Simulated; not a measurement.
A first, cheap relaxation of C₃H₅Br (`C/C=C/Br`).

```yaml
crystal:
  periodic: [false, false, false]
  atoms:
    - {symbol: C, position_ang: [-0.080080, 0.879580, -0.841650]}
    - {symbol: C, position_ang: [0.292730, -0.385960, -0.135200]}
    - {symbol: C, position_ang: [-0.146860, -0.688410, 1.072910]}
    - {symbol: Br, position_ang: [0.324260, -2.292910, 1.963950]}
    - {symbol: H, position_ang: [0.412200, 0.936620, -1.807710]}
    - {symbol: H, position_ang: [0.208610, 1.748550, -0.251610]}
    - {symbol: H, position_ang: [-1.156930, 0.929190, -0.997310]}
    - {symbol: H, position_ang: [0.952350, -1.066040, -0.654790]}
    - {symbol: H, position_ang: [-0.806270, -0.060630, 1.651420]}
basis:
  gaussian: {orbitals: def2-SVP}
hamiltonian: {xc: pbe, dispersion: d4}
relax: {f_tol: 0.03, max_steps: 200}
```

```sh
$ dft run in.yaml --threads 4 --pin off --events-out ev --progress --plain --max-ram 10444MiB
```

Output, abridged:

```
Functional definition: PBE
mean field -73212.44919638 eV, -2690.5078827867 hartree, gradient 2.1e-5 eV, S^2 0.000000; 0 other end points of the search recorded, 0 dependent functions left out
relax step   1: F+E_penalty+E_count = -73212.61233569 eV  Δ(F+E_penalty+E_count) = +0.000e0 eV  max|allowed force component| = 8.503e-1 eV/Å  Δτ_max = 0.0000 Å  (28 SCF iters, accepted)
mean field -73212.51069276 eV, -2690.5101427370 hartree, gradient 1.0e-5 eV, S^2 0.000000; 0 other end points of the search recorded, 0 dependent functions left out
relax step   2: F+E_penalty+E_count = -73212.67258006 eV  Δ(F+E_penalty+E_count) = -6.024e-2 eV  max|allowed force component| = 2.452e-1 eV/Å  Δτ_max = 0.0320 Å  (32 SCF iters, accepted)
mean field -73212.51589389 eV, -2690.5103338749 hartree, gradient 1.0e-5 eV, S^2 0.000000; 0 other end points of the search recorded, 0 dependent functions left out
relax step   3: F+E_penalty+E_count = -73212.67749895 eV  Δ(F+E_penalty+E_count) = -4.919e-3 eV  max|allowed force component| = 7.633e-2 eV/Å  Δτ_max = 0.0157 Å  (33 SCF iters, accepted)
mean field -73212.51660492 eV, -2690.5103600046 hartree, gradient 1.0e-5 eV, S^2 0.000000; 0 other end points of the search recorded, 0 dependent functions left out
relax step   4: F+E_penalty+E_count = -73212.67825476 eV  Δ(F+E_penalty+E_count) = -7.558e-4 eV  max|allowed force component| = 3.984e-2 eV/Å  Δτ_max = 0.0242 Å  (32 SCF iters, accepted)
mean field -73212.52423350 eV, -2690.5106403498 hartree, gradient 9.8e-6 eV, S^2 0.000000; 0 other end points of the search recorded, 0 dependent functions left out
relax step   5: F+E_penalty+E_count = -73212.68590381 eV  Δ(F+E_penalty+E_count) = -7.649e-3 eV  max|allowed force component| = 1.052e-1 eV/Å  Δτ_max = 0.0953 Å  (30 SCF iters, accepted)
mean field -73212.55496607 eV, -2690.5117697511 hartree, gradient 1.3e-5 eV, S^2 0.000000; 0 other end points of the search recorded, 0 dependent functions left out
relax step   6: F+E_penalty+E_count = -73212.71634330 eV  Δ(F+E_penalty+E_count) = -3.044e-2 eV  max|allowed force component| = 1.891e-1 eV/Å  Δτ_max = 0.2000 Å  (28 SCF iters, accepted)
mean field -73212.53028914 eV, -2690.5108628905 hartree, gradient 1.3e-5 eV, S^2 0.000000; 0 other end points of the search recorded, 0 dependent functions left out
relax step   7: F+E_penalty+E_count = -73212.69169454 eV  Δ(F+E_penalty+E_count) = +2.465e-2 eV  max|allowed force component| = 8.457e-1 eV/Å  Δτ_max = 0.1950 Å  (28 SCF iters, rejected (line search))
mean field -73212.57571939 eV, -2690.5125324213 hartree, gradient 1.0e-5 eV, S^2 0.000000; 0 other end points of the search recorded, 0 dependent functions left out
relax step   8: F+E_penalty+E_count = -73212.73726993 eV  Δ(F+E_penalty+E_count) = -2.093e-2 eV  max|allowed force component| = 1.348e-1 eV/Å  Δτ_max = 0.0972 Å  (28 SCF iters, accepted)
mean field -73212.58844034 eV, -2690.5129999075 hartree, gradient 9.5e-6 eV, S^2 0.000000; 0 other end points of the search recorded, 0 dependent functions left out
relax step   9: F+E_penalty+E_count = -73212.75011984 eV  Δ(F+E_penalty+E_count) = -1.285e-2 eV  max|allowed force component| = 1.575e-1 eV/Å  Δτ_max = 0.0987 Å  (30 SCF iters, accepted)
mean field -73212.58230361 eV, -2690.5127743870 hartree, gradient 9.5e-6 eV, S^2 0.000000; 0 other end points of the search recorded, 0 dependent functions left out
relax step  10: F+E_penalty+E_count = -73212.74408653 eV  Δ(F+E_penalty+E_count) = +6.033e-3 eV  max|allowed force component| = 3.901e-1 eV/Å  Δτ_max = 0.1453 Å  (29 SCF iters, rejected (line search))
mean field -73212.59971228 eV, -2690.5134141440 hartree, gradient 9.6e-6 eV, S^2 0.000000; 0 other end points of the search recorded, 0 dependent functions left out
relax step  11: F+E_penalty+E_count = -73212.76142739 eV  Δ(F+E_penalty+E_count) = -1.131e-2 eV  max|allowed force component| = 6.652e-2 eV/Å  Δτ_max = 0.0726 Å  (29 SCF iters, accepted)
mean field -73212.60441128 eV, -2690.5135868289 hartree, gradient 9.5e-6 eV, S^2 0.000000; 0 other end points of the search recorded, 0 dependent functions left out
relax step  12: F+E_penalty+E_count = -73212.76619870 eV  Δ(F+E_penalty+E_count) = -4.771e-3 eV  max|allowed force component| = 5.911e-2 eV/Å  Δτ_max = 0.0750 Å  (30 SCF iters, accepted)
mean field -73212.60043227 eV, -2690.5134406028 hartree, gradient 9.4e-6 eV, S^2 0.000000; 0 other end points of the search recorded, 0 dependent functions left out
relax step  13: F+E_penalty+E_count = -73212.76212161 eV  Δ(F+E_penalty+E_count) = +4.077e-3 eV  max|allowed force component| = 2.902e-1 eV/Å  Δτ_max = 0.0603 Å  (31 SCF iters, rejected (line search))
mean field -73212.60544306 eV, -2690.5136247462 hartree, gradient 9.5e-6 eV, S^2 0.000000; 0 other end points of the search recorded, 0 dependent functions left out
relax step  14: F+E_penalty+E_count = -73212.76718478 eV  Δ(F+E_penalty+E_count) = -9.861e-4 eV  max|allowed force component| = 9.861e-3 eV/Å  Δτ_max = 0.0298 Å  (31 SCF iters, accepted)
mean field -73212.60544306 eV, -2690.5136247462 hartree, gradient 1.7e-5 eV, S^2 0.000000; 1 other end points of the search recorded, 0 dependent functions left out
Total energy: -73212.76721614 eV, -2690.5195697970 hartree
Atom 0 at    -0.112991     0.873933    -0.849879 Å, force     0.000563    -0.005368     0.003669 eV/Å
Atom 1 at     0.143962    -0.442695    -0.179691 Å, force    -0.000221     0.000134    -0.000944 eV/Å
Atom 2 at     0.011416    -0.644361     1.142059 Å, force    -0.000762     0.009861    -0.007098 eV/Å
Atom 3 at     0.335895    -2.310525     1.985283 Å, force    -0.000528    -0.001731     0.001465 eV/Å
Atom 4 at     0.788144     1.224469    -1.397732 Å, force    -0.000282     0.002010     0.003269 eV/Å
Atom 5 at    -0.403641     1.660908    -0.126157 Å, force    -0.002280    -0.002689    -0.001092 eV/Å
Atom 6 at    -0.923150     0.784542    -1.605637 Å, force     0.001780     0.000682    -0.000484 eV/Å
Atom 7 at     0.458135    -1.286748    -0.818411 Å, force    -0.002382     0.000197     0.002723 eV/Å
Atom 8 at    -0.297760     0.140466     1.850174 Å, force     0.004112    -0.003096    -0.001508 eV/Å
Dipole moment:    -0.045344     0.285971    -0.224853 e Å
```

It took 14 s on 4 threads of an Arm Neoverse V1 on a shared host, with 0.14 GiB of host memory at the peak.
